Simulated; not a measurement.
`[SiH3]O[SiH2]S`. Charge 0, multiplicity 1.

Cartesian coordinates in Å:
```
Si 1.734 -0.100 -0.100
O 0.268 0.228 -0.765
Si -1.276 0.528 -0.337
S -1.823 -0.426 1.490
H 2.743 -0.007 -1.182
H 1.741 -1.470 0.473
H 2.052 0.881 0.968
H -1.468 1.971 -0.065
H -2.135 0.058 -1.446
H -1.837 -1.663 0.964
```

Task: What are the harmonic wavenumbers in cm⁻¹ at PBE0-D4/def2-TZVP (finite differences of forces, unscaled)? (Estimate.)

Result: the program gave: 41, 65, 77, 219, 274, 503, 520, 627, 719, 732, 751, 799, 890, 945, 954, 955, 988, 1107, 2229, 2233, 2245, 2248, 2256, 2708.

Task: Is this a minimum?

Result: Yes, all 24 modes are real.

Task: Give the ideal-gas thermochemistry at 298.15 K and 1 bar (rigid rotor, harmonic oscillator; point group C1, symmetry number 1).

Result: Zero-point energy 150.0 kJ/mol; H(298) − E = 172.1 kJ/mol; entropy 367.1 J/(mol·K), of which translation 167.5, rotation 114.6, vibration 85.0; G(298) − E = 62.7 kJ/mol. Modes under 100 cm⁻¹ are hindered rotations or soft bends, so the harmonic entropy is rough.

Wall-clock times of runs on this molecule (10 atoms): PBE0-D4/def2-TZVP relaxation, 78 s; PBE0-D4/def2-TZVP vibrational analysis, 2.7 min. They ran on 2 threads of Intel Xeon Platinum 8559C. The hosts were shared, and the program was a development build.
